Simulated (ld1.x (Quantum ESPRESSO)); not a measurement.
Configuration tests for astatine (TM)

At, norm-conserving Troullier–Martins (Kleinman–Bylander form), made with ld1.x (Quantum ESPRESSO) 7.5 (revPBE, scalar-relativistic). Core [Xe] 4f14, reference 5d10 6s2 6p4 (charge +1). Waves: 6s (bound): rc 1.55 bohr; 5d (bound): rc 1.45 bohr; 6p (bound): rc 1.60 bohr. Local part: the p channel. Core correction: Bessel-smoothed model core inside 0.85 bohr.

Energies are relative to the spin-unpolarised reference configuration 5d10 6s2 6p4; without spin polarisation the order of configurations can differ from experiment. The frozen-core shift is the all-electron ΔE with the core orbitals held at their reference shape minus the fully relaxed ΔE.

```
valence configuration  charge  ΔE all-electron (eV)  error AE − PS (meV)  frozen-core shift (meV)
         5d10 6s2 6p5       0               -10.433                  +12                     -4.0
         5d10 6s2 6p3      +2                18.641                 +0.4                     +8.2
         5d10 6s2 6p2      +3                46.186                  +13                      +22
       5d10 6s2 6p4.5    +0.5                -6.191                 +4.9                     -2.4
          5d9 6s2 6p5      +1                35.893                  -21                      +91
         5d10 6s1 6p6       0                 2.412                 -3.9                     -2.5
         5d10 6s2 6p1      +4                83.184                  +11                      +45
```

Levels in the configuration 5d10 6s2 6p1:

| level | all-electron (eV) | pseudo (eV) |
| --- | --- | --- |
| 5d | -81.299 | -81.102 |
| 6s | -57.762 | -57.690 |
| 6p | -41.905 | -41.914 |

A variational frozen-core shift is positive and of second order in the change. This column holds negative values, so the frozen-core run of ld1.x carries numerical noise or an error of first order here, and the column gives no more than the rough size of the effect.

Note: ghost state, extra bound levels that the all-electron valence spectrum of the same l lacks: s at -222.0 eV. A true bound ghost makes a file unfit for plane-wave use.

Timing: the calculation behind this took 2.2 s of wall time on one thread (processor not recorded).
